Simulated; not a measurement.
All-electron atom: Pa II in [Rn] 5f2 7s2.

Calculated with a radial shooting solver on a logarithmic mesh with Libxc functionals: scalar-relativistic Kohn-Sham, LB94 model potential, spin-polarised, spherical densities, finite nucleus; open shells are filled with parallel spins first (spin-orbit coupling, left out, can overturn this in heavy ions); Fermi nuclear charge, rms radius 5.6995 fm.

Energy parts (hartree):
| part | energy |
|---|---|
| kinetic | 31876.7036 |
| electron-nucleus | -68753.4341 |
| Hartree | 10148.3051 |
(The LB94 potential has no energy functional, so no total or exchange-correlation energy is given.)

Orbitals (lengths in bohr, moments of r in powers of bohr; <r^-3> diverges for s and p1/2):
orbital,occ.,eigenvalue (hartree),<r^-3>,<1/r>,<r^2>
1s down,1,-4161.714,-,120.4,0.0002693
1s up,1,-4161.714,-,120.4,0.0002693
2s down,1,-776.0786,-,28.37,0.004028
2s up,1,-776.0783,-,28.37,0.004028
2p down,3,-647.8394,45610,23.86,0.003578
2p up,3,-647.8391,45610,23.86,0.003578
3s up,1,-195.8091,-,10.46,0.02579
3s down,1,-195.8077,-,10.46,0.02579
3p up,3,-160.0977,11010,9.194,0.02752
3p down,3,-160.0959,11010,9.195,0.02752
3d up,5,-128.4402,1236,8.546,0.02289
3d down,5,-128.4391,1236,8.546,0.02289
4s up,1,-49.88247,-,4.550,0.1200
4s down,1,-49.87718,-,4.549,0.1200
4p up,3,-38.25200,2853,4.015,0.1395
4p down,3,-38.24810,2853,4.015,0.1396
4d up,5,-26.29530,292.1,3.632,0.1524
4d down,5,-26.29208,292.0,3.631,0.1524
4f up,7,-13.54723,65.24,3.295,0.1529
4f down,7,-13.54370,65.22,3.294,0.1530
5s down,1,-11.36515,-,2.059,0.5164
5s up,1,-11.36122,-,2.059,0.5168
5p down,3,-7.75687,675.2,1.773,0.6583
5p up,3,-7.75593,673.9,1.772,0.6594
5d up,5,-3.93203,55.25,1.461,0.9288
5d down,5,-3.92652,55.53,1.464,0.9249
6s up,1,-2.16575,-,0.8850,2.487
6s down,1,-2.13780,-,0.8862,2.485
6p up,3,-1.28376,113.1,0.7072,3.751
6p down,3,-1.25553,112.7,0.7059,3.769
5f up,2,-0.56554,5.129,0.8977,2.695
5f down,0,-0.54475,5.212,0.9024,2.688
7s up,1,-0.50236,-,0.3541,14.33
7s down,1,-0.48933,-,0.3497,14.67

The highest occupied level is 7s down at -13.315 eV. The configuration is held as typed, so some empty levels lie below it. The electron density at the nucleus is 6.306e+06 e/bohr^3 (large components only). The spin density at the nucleus is -1.598 e/bohr^3 (1s 0.003, 2s 0.217, 3s -2.760, 4s 4.491, 5s -4.411, 6s -5.514, 7s 6.374). Spin moment in Bohr magnetons: 2. Summed over all electrons, <r^2> = 81.40 bohr^2, which gives a Langevin (diamagnetic) susceptibility term of -64.5 x 10^-6 cm^3/mol.

Timing: the run behind this took 2.6 s on one thread (processor not recorded).
